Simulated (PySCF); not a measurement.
**Partial charges of `S[SiH2][SiH2]c1cccnc1`**

Compound: C5H9NSSi2.
SMILES with atom numbers: `[SH:1][SiH2:2][SiH2:3][c:4]1[cH:5][cH:6][cH:7][n:8][cH:9]1` (hydrogens: H10 on S1; H11, H12 on Si2; H13, H14 on Si3; H15 on C5; H16 on C6; H17 on C7; H18 on C9)

Geometry (GFN2-xTB, Å), atoms numbered from 1 in this order:
```xyz
18
C5H9NSSi2 angstrom
S      2.856    1.253    0.563
Si     2.558   -0.840    1.028
Si     0.886   -1.706   -0.333
C     -0.539   -0.464   -0.322
C     -0.538    0.659   -1.148
C     -1.560    1.588   -1.051
C     -2.561    1.364   -0.117
N     -2.584    0.305    0.674
C     -1.605   -0.573    0.570
H      1.590    1.624    0.698
H      2.274   -0.873    2.464
H      3.903   -1.359    0.816
H      0.385   -2.985    0.177
H      1.295   -1.889   -1.731
H      0.260    0.802   -1.865
H     -1.579    2.464   -1.681
H     -3.381    2.059    0.006
H     -1.671   -1.421    1.240
```

Density: PBE0/pcSseg-1 (PySCF); schemes: Mulliken, IAO, Hirshfeld and ESP-fitted. Geometry: GFN2-xTB, one conformer, isolated molecule.

Task: What partial charge does each atom carry?

Result: In e:

```json
{"atom": "S1", "environment": "sulfur bonded to Si and H", "Mulliken": "-0.387", "IAO": "-0.315", "Hirshfeld": "-0.149", "ESP-fitted": "-0.388"}
{"atom": "Si2", "environment": "SiH2 silicon", "Mulliken": "+0.306", "IAO": "+0.394", "Hirshfeld": "+0.226", "ESP-fitted": "+0.258"}
{"atom": "Si3", "environment": "SiH2 silicon", "Mulliken": "+0.374", "IAO": "+0.450", "Hirshfeld": "+0.245", "ESP-fitted": "+0.131"}
{"atom": "C4", "environment": "substituted aromatic carbon", "Mulliken": "-0.495", "IAO": "-0.298", "Hirshfeld": "-0.099", "ESP-fitted": "-0.524"}
{"atom": "C5", "environment": "aromatic CH carbon", "Mulliken": "+0.001", "IAO": "-0.117", "Hirshfeld": "-0.029", "ESP-fitted": "+0.436"}
{"atom": "C6", "environment": "aromatic CH carbon", "Mulliken": "-0.160", "IAO": "-0.182", "Hirshfeld": "-0.049", "ESP-fitted": "-0.678"}
{"atom": "C7", "environment": "aromatic CH next to a ring nitrogen", "Mulliken": "+0.153", "IAO": "-0.005", "Hirshfeld": "+0.022", "ESP-fitted": "+0.541"}
{"atom": "N8", "environment": "pyridine-type nitrogen", "Mulliken": "-0.408", "IAO": "-0.274", "Hirshfeld": "-0.161", "ESP-fitted": "-0.744"}
{"atom": "C9", "environment": "aromatic CH next to a ring nitrogen", "Mulliken": "+0.197", "IAO": "-0.002", "Hirshfeld": "+0.017", "ESP-fitted": "+0.590"}
{"atom": "H10", "environment": "S–H hydrogen", "Mulliken": "+0.163", "IAO": "+0.101", "Hirshfeld": "+0.046", "ESP-fitted": "+0.215"}
{"atom": "H11", "environment": "Si–H hydrogen", "Mulliken": "-0.030", "IAO": "-0.102", "Hirshfeld": "-0.074", "ESP-fitted": "-0.071"}
{"atom": "H12", "environment": "Si–H hydrogen", "Mulliken": "-0.033", "IAO": "-0.090", "Hirshfeld": "-0.069", "ESP-fitted": "-0.007"}
{"atom": "H13", "environment": "Si–H hydrogen", "Mulliken": "-0.046", "IAO": "-0.099", "Hirshfeld": "-0.071", "ESP-fitted": "-0.029"}
{"atom": "H14", "environment": "Si–H hydrogen", "Mulliken": "-0.038", "IAO": "-0.091", "Hirshfeld": "-0.067", "ESP-fitted": "-0.026"}
{"atom": "H15", "environment": "aromatic hydrogen", "Mulliken": "+0.097", "IAO": "+0.157", "Hirshfeld": "+0.052", "ESP-fitted": "+0.021"}
{"atom": "H16", "environment": "aromatic hydrogen", "Mulliken": "+0.101", "IAO": "+0.163", "Hirshfeld": "+0.058", "ESP-fitted": "+0.229"}
{"atom": "H17", "environment": "aromatic hydrogen", "Mulliken": "+0.109", "IAO": "+0.159", "Hirshfeld": "+0.054", "ESP-fitted": "+0.035"}
{"atom": "H18", "environment": "aromatic hydrogen", "Mulliken": "+0.097", "IAO": "+0.151", "Hirshfeld": "+0.048", "ESP-fitted": "+0.014"}
```

Mean size of the charges over all atoms: ESP-fitted 0.274 e, Mulliken 0.177 e, IAO 0.175 e, Hirshfeld 0.085 e. Each set sums to the total charge, 0, to within 0.001 e. The IAO scheme projects the occupied orbitals on a minimal set of polarised atomic orbitals and counts the electrons in each atom's part of it.

Lowest charge. The schemes don't all agree: Mulliken C4 (-0.495); IAO S1 (-0.315); Hirshfeld N8 (-0.161); ESP-fitted N8 (-0.744).

Highest charge. The schemes don't all agree: Mulliken Si3 (+0.374); IAO Si3 (+0.450); Hirshfeld Si3 (+0.245); ESP-fitted C9 (+0.590).

Task: How closely do the schemes follow one another over all atoms?

Result: Correlation coefficient and root-mean-square difference: IAO with Hirshfeld 0.97, 0.112 e; Mulliken with IAO 0.90, 0.101 e; Mulliken with Hirshfeld 0.87, 0.147 e; Mulliken with ESP-fitted 0.79, 0.233 e; IAO with ESP-fitted 0.56, 0.306 e; Hirshfeld with ESP-fitted 0.56, 0.322 e.

Task: Sum the charges by element, for elements with more than one atom.

Result: 
```json
{"element": "Si", "atoms": "2", "Mulliken": "+0.680", "IAO": "+0.844", "Hirshfeld": "+0.471", "ESP-fitted": "+0.388"}
{"element": "C", "atoms": "5", "Mulliken": "-0.304", "IAO": "-0.604", "Hirshfeld": "-0.138", "ESP-fitted": "+0.363"}
{"element": "H", "atoms": "9", "Mulliken": "+0.419", "IAO": "+0.349", "Hirshfeld": "-0.023", "ESP-fitted": "+0.381"}
```

Task: How many electrons does the IAO scheme count on C5?

Result: Z − q = 6 − (-0.117) = 6.117.

The PBE0/pcSseg-1 NMR shielding run behind this (18 atoms in its input) needed 82 s (wall time) on one thread of Arm Neoverse N1, with a peak memory of 1.1 GiB. The host was shared with other jobs, which can slow a run.
